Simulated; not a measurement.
Program: an electronic-structure code.

The input (input.yaml):

```yaml
crystal:
  periodic: [false, false, false]
  atoms:
    - { symbol: Si, position_ang: [0.151556, -0.18364, 0.093715] }
    - { symbol: O, position_ang: [0.208297, -0.461407, 1.807451] }
    - { symbol: Si, position_ang: [-1.342154, -0.336916, 2.557006] }
    - { symbol: H, position_ang: [-2.574107, -0.375864, 1.780422] }
    - { symbol: H, position_ang: [-1.371265, -1.465759, 3.466682] }
    - { symbol: H, position_ang: [-1.250541, 0.865567, 3.378702] }
    - { symbol: Si, position_ang: [2.33178, -0.188812, -0.670799] }
    - { symbol: H, position_ang: [3.08127, -1.296678, -0.101938] }
    - { symbol: H, position_ang: [2.272895, -0.139062, -2.156675] }
    - { symbol: H, position_ang: [3.051325, 0.985485, -0.220925] }
    - { symbol: Si, position_ang: [-0.745014, 1.800514, -0.604061] }
    - { symbol: H, position_ang: [-2.144128, 1.982804, -0.673774] }
    - { symbol: H, position_ang: [-0.489692, 2.852589, 0.377147] }
    - { symbol: H, position_ang: [-0.153622, 2.330415, -1.863991] }
    - { symbol: Si, position_ang: [-1.064361, -1.682193, -1.076504] }
    - { symbol: H, position_ang: [-1.018825, -3.012619, -0.524349] }
    - { symbol: H, position_ang: [-2.427144, -1.280712, -0.855537] }
    - { symbol: H, position_ang: [-0.737327, -1.766896, -2.489206] }
basis:
  gaussian: { orbitals: STO-3G }
hamiltonian:
  xc: revpbe
  dispersion: d4
md:
  timestep: -0.5
  n_steps: 25
  ensemble: nve
  temperature: 1000.0
  initial_velocities: maxwell_boltzmann
  seed: 432571
  masses: [{ species: H, mass: 10.0 }]
```

Launched with:

```bash
$ dft run input.yaml --threads 2 --pin off --max-ram 3072MiB --backend cpu --events-out ev --progress --plain --runs-dir out
```

Does this input run?

The input was rejected before any iteration.

```
Error: invalid value for `md.timestep`: must be finite and > 0; got -0.5 fs
```

The revPBE-D4/STO-3G dynamics run behind this (18 atoms in its input) lasted 0.03 s of wall time on 2 threads of Arm Neoverse V1. The host was shared with other jobs. The program was a development build.
